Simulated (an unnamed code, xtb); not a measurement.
One start relaxed at several levels (xtb for GFN2-xTB, else the unnamed code in def2-TZVP; the unnamed code runs restricted): CH7ClSi2 (intended: SMILES C[SiH2][SiH2]Cl), H9 moved onto Si3.

```xyz
11

C      0.5885    -1.2178     1.0816
Si    -0.9456    -0.3079     0.5328
Si    -0.3530     1.4647    -0.6882
Cl     0.7423     0.8227    -2.3527
H      1.2217    -0.5402     1.6903
H      0.2977    -2.0988     1.6895
H      1.1570    -1.5541     0.1904
H     -1.7818    -1.2038    -0.2797
H      0.1552     0.0956    -0.8559
H      0.4768     2.3626     0.1284
H     -1.5588     2.1768    -1.1362
```
Charge 0, spin multiplicity 1.

Bonds are judged by distance (1.2 times the sum of covalent radii, 1.32 for bridging hydrogen, 1.5 where pieces are held stiffly; atoms across a flat four-ring of two O, N, S or halogen bridges, and doubly bridged s-block atoms, are not joined).

```csv
level,first stationary point,lowering from it (kcal/mol),final structure,point group,Cl–Si bonds (Å),C–Si bonds (Å),Si–Si bonds (Å),lowest mode (cm⁻¹),"rough cost (core-s, shared machine)"
GFN2-xTB,minimum of the loosely bound pieces,0.0,"complex of CH4Si + ClH3Si (closest contact H···H 2.9 Å), C[SiH].[SiH3]Cl",Cs,2.050,1.913,-,66,-
PBE,minimum,0.0,same bonds,C1,2.087,1.886,2.352,47,600
B3LYP (VWN5),minimum,0.0,same bonds,C1,2.087,?,?,48,800
```

Estimate the withheld B3LYP (VWN5) entries.


- B3LYP (VWN5), C–Si bonds (Å): 1.882
- B3LYP (VWN5), Si–Si bonds (Å): 2.353

GFN2-xTB: Another start of this set ends 33.9 kcal/mol lower at this level (the intended structure, SMILES C[SiH2][SiH2]Cl; C1).
GFN2-xTB: Distances between the pieces and their soft modes are only loosely converged.
